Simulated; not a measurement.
Basis-set extrapolation for `N=[CH][AlH][F]` (PBE0-D4/def2-TZVP geometry, frozen core, the Gaussian-basis code of the program). Multiplicity 1, RHF reference.

```csv
,def2-TZVPP,def2-QZVPP
HF,-435.554767,-435.571424
MP2 correlation,-0.686260,-0.741270
CCSD(T) correlation,-0.734605,not run
```

Energies in hartree. Use E(X) = E(∞) + A·exp(−7.88·√X) for Hartree–Fock and E(X) = E(∞) + B·X^(−2.97) for correlation, with X = 3 and 4, and add CCSD(T) minus MP2 of the smaller set to the MP2 limit.

Q: What is the CCSD(T) energy at the basis-set limit?

A: HF limit: -435.571424 + (-0.016657) × 0.13774 = -435.57372. MP2 limit: -0.741270 + (-0.055010) × 0.74074 = -0.78202. Higher-order term: -0.734605 − (-0.686260) = -0.04834. Total: -436.40408 hartree, 3.12 eV below CCSD(T)/def2-TZVPP.

Wall times of runs on this molecule (7 atoms): PBE0-D4/def2-TZVPP single point, 4.2 s; PBE0-D4/def2-TZVP vibrational analysis, 2.8 min. They ran on 2 threads of Intel Xeon at 2.5 GHz. The hosts were shared, and the program was a development build.
